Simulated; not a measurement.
A nudged elastic band was laid between two geometries of AlBClH$_{4}$N (8 atoms, charge 0, multiplicity 1).

These are results of RKS PBE-D4/def2-SVP, not measurements.

```
movable images  : 5
climbing image  : yes
spring          : 5.0 eV/Å²
optimiser       : quadratic models (default)
start path      : through a guess of the saddle point
force threshold : 0.05 eV/Å
iteration limit : 60
end points      : relaxed
```

Initial state:

```xyz
8
Properties=species:S:1:pos:R:3
B -0.527 1.713 -0.324
Al -0.234 -0.385 -0.287
N 0.891 -1.288 0.758
Cl -1.387 -1.574 -1.635
H 0.053 2.437 -1.116
H -1.318 2.283 0.410
H 1.507 -0.882 1.467
H 1.015 -2.304 0.728
```

Final state:

```xyz
8
Properties=species:S:1:pos:R:3
B -0.525 1.714 -0.326
Al -0.235 -0.384 -0.283
N 0.896 -1.288 0.754
Cl -1.408 -1.575 -1.615
H 0.080 2.443 -1.095
H -1.342 2.279 0.382
H 1.006 -2.306 0.734
H 1.527 -0.883 1.449
```

Q: Which bonds break or form, and what moves?

A: No bond is made or broken. The dihedral Cl4–Al2–N3–H7 goes from -179 to 0°. The two ends are copies of one structure, up to a mirror image or an exchange of like atoms.

Q: Give the energies along the band, and the barrier.

A: The forces met the threshold. The highest image is number 3 of 0 to 6, 6.6 kcal/mol above the ends, which have the same energy within 2 meV. A vibrational analysis at the climbing image gives one clearly imaginary mode, 325i cm⁻¹: a first-order saddle point.

```
image  path coordinate (Å)  energy (kcal/mol)  dihedral Cl4–Al2–N3–H7 (°)
    0                 0.00                0.0                        -179
    1                 0.61                1.1                        -153
    2                 1.21                4.6                        -114
    3                 1.82                6.6                         -74
    4                 2.46                4.4                         -45
    5                 3.11                0.8                         -20
    6                 3.75                0.0                           0
```

Q: What is the geometry of the highest image?

A: 
```xyz
8
Properties=species:S:1:pos:R:3
B -0.460 1.698 -0.381
Al -0.321 -0.395 -0.241
N 0.962 -1.171 0.761
Cl -1.736 -1.586 -1.316
H 0.134 2.340 -1.231
H -1.118 2.367 0.398
H 0.764 -1.617 1.662
H 1.777 -1.636 0.348
```

Q: What are the harmonic wavenumbers there?

A: 325i, 96, 167, 191, 232, 288, 441, 476, 601, 604, 778, 822, 1093, 1467, 2493, 2580, 3477, 3563 cm⁻¹.

Time of the run: 2.9 min on 1 CPU thread of a shared host.
